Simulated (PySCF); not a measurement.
HO₄S, charge -1, singlet, at a GFN2-xTB geometry (a state made from the parent by changing its charge) (in this run its highest filled SCF level lies above zero, so its values depend strongly on the basis, on diffuse functions most of all). Base run: TPSS/STO-3G in PySCF.

Here is a job for PySCF.
```python
from pyscf import gto, scf, dft

mol = gto.M(
    atom='''
O    -0.62050133    1.34233342   -0.06705270
S    -0.13544151   -0.02776763    0.02131746
O     0.02178019   -0.49165105    1.39326587
O    -0.77967893   -0.96380427   -0.87265814
O     1.43686759    0.08496572   -0.51912808
H     1.69932377    0.66953173    0.18350485
''',
    basis='sto-3g',
    charge=-1,
    verbose=4,
)

mf = dft.RKS(mol)
mf.xc = 'tpss'
mf.kernel()
```

Variants of this job, named by their change:

```
change                                     ΔE vs base (µEh)  grid points  electrons on the grid
-----------------------------------------  ----------------  -----------  ---------------------
base                                                    0.0        85016               50.00000
grids.atom_grid = (99, 590)                            -5.8       187608               50.00000
grids.prune = dft.gen_grid.treutler_prune              -3.3        76352               50.00000
grids.level = 1                                        -413        29512               50.00002
grids.atom_grid = (50, 194)                            -259        38688               50.00000
grids.atom_grid = (30, 110)                            1303        14688               50.00060
grids.level = 5                                        -2.5       238504               50.00000
grids.atom_grid = (150, 974)                           -2.7       466440               50.00000
grids.becke_scheme = stratmann                         -1.9        85016               50.00000
small_rho_cutoff = 0                                    0.0        85016               50.00000
grids.level = 7                                        -2.7       482392               50.00000
```
